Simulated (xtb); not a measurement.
C3H7BO2, SMILES CB1OC[C@H]1O. All values are semi-empirical tight-binding results from xtb (GFN2-xTB unless named), good for trends rather than for accurate numbers. Geometry: GFN2-xTB. The structure was generated by enumeration; whether it is a known compound was not checked. The values are those of a single conformer.

Optimised geometry:

```xyz
13

C      2.2244    -0.3813     0.2332
B      0.7597     0.1354     0.0103
O      0.3222     1.1367    -0.7985
C     -1.0564     0.9177    -0.4865
C     -0.7263    -0.1770     0.5629
O     -1.3114    -1.4421     0.3638
H      2.9341     0.1029    -0.4309
H      2.2842    -1.4554     0.0748
H      2.5462    -0.2030     1.2571
H     -1.5885     0.5419    -1.3620
H     -1.5254     1.8310    -0.1137
H     -0.9324     0.1883     1.5794
H     -2.2536    -1.3954     0.5636
```
Charge 0, spin multiplicity 1.

- orbital gap = 5.19 eV
- dipole moment = 1.96 D
- zero-point energy = 63.9 kcal/mol
- G − E(el) at 298.15 K (modified RRHO) = 44.5 kcal/mol
- static polarisability (D4 model) = 54.8 bohr³
- solvation energy, GFN2-xTB/ALPB(water) = -4.6 kcal/mol
- solvation energy, GFN2-xTB/ALPB(hexane) = -4.8 kcal/mol

Give the IR lines (harmonic; lines under 4 % of the strongest left out, lines within 3 cm⁻¹ merged). (The exact figures need the calculation; the answer reports its results.)

ν (cm⁻¹): 245 (w), 341 (s), 401 (w), 504 (w), 853 (w), 859 (m), 914 (m), 1042 (m), 1094 (s), 1122 (w), 1152 (w), 1229 (m), 1249 (w), 1302 (vs), 1345 (w), 1379 (m), 2856 (m), 2952 (m), 2972 (m), 3025 (w), 3041 (w), 3054 (w) (against the strongest line: vs over 80 %, s over 45 %, m over 15 %, w over 4 %, vw less)

Computed atomic charges and the Wiberg bond orders between heavy atoms:
charges (e) C1 -0.20, B2 0.35, O3 -0.32, C4 0.05, C5 0.02, O6 -0.44, H7 0.05, H8 0.06, H9 0.06, H10 0.05, H11 0.03, H12 0.01, H13 0.28. Bond orders C1–B2 1.04, B2–O3 1.26, O3–C4 0.97, B2–C5 0.93, C4–C5 0.97, C5–O6 1.00.
